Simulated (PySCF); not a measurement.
A mixed set of molecules. Method used: TDDFT CAM-B3LYP/def2-SVPD, vertical, gas phase, core orbitals frozen in the response (PySCF 2.14.0, density-fitted response routines). Geometries: PBE0-D3(BJ)/def2-SVP; one conformer of each isolated species. Triplets are in the Tamm–Dancoff approximation. Atoms past krypton carry core potentials; spin–orbit coupling is left out.

Question: Rank by computed HOMO–LUMO gap, lowest first.
A. `C1CC21C(=CC=C2)CF`
B. `C[Te](C)->[Ga]([Cl])([Cl])[Cl]`
C. `CC(C)(C)C(C)(F)F`
D. `C(CC)(=[Se])CC`
E. `C(F)([Si@H]1C[C@H]1C)(F)F`
F. `C1[C@H]([SiH2][C@@H]1C(F)F)F`
G. `CC/C=C\[Se]C`
H. `FC(F)=C(F)CC[SiH3]`

Answer: D (6.22 eV), A (7.76 eV), G (7.96 eV), B (8.43 eV), E (9.41 eV), H (9.53 eV), F (10.16 eV), C (11.66 eV).

```tsv
SMILES	gap (eV)	LUMO (eV)	HOMO (eV)	S1 (eV)	f (S1)	S1 mainly
CCC(=[Se])CC	6.22	-1.04	-7.26	2.23	0.000	H→L (99%)
FCC1=CC=CC12CC2	7.76	0.12	-7.64	4.81	0.101	H→L (98%)
CC/C=C\[Se]C	7.96	0.94	-7.01	4.67	0.001	H→L (69%)
C[Te](C)->[Ga]([Cl])([Cl])[Cl]	8.43	-0.67	-9.11	5.09	0.001	H→L (92%)
C[C@@H]1C[Si@@H]1C(F)(F)F	9.41	0.91	-8.50	6.53	0.184	H→L (82%)
FC(F)=C(F)CC[SiH3]	9.53	0.85	-8.68	6.52	0.016	H→L (58%)
FC(F)[C@@H]1C[C@@H](F)[SiH2]1	10.16	0.62	-9.54	6.86	0.026	H→L (83%)
CC(C)(C)C(C)(F)F	11.66	1.22	-10.44	8.97	0.011	H→L (95%)
```

H and L stand for HOMO and LUMO.

Cost: 8 timed runs behind this (TDDFT CAM-B3LYP/def2-SVPD; inputs of 13 to 20 atoms) took 68 s to 9 min of wall time each (median 3.4 min), on one thread of various Arm Neoverse and Intel Xeon processors (where recorded). Some hosts were shared with other jobs.
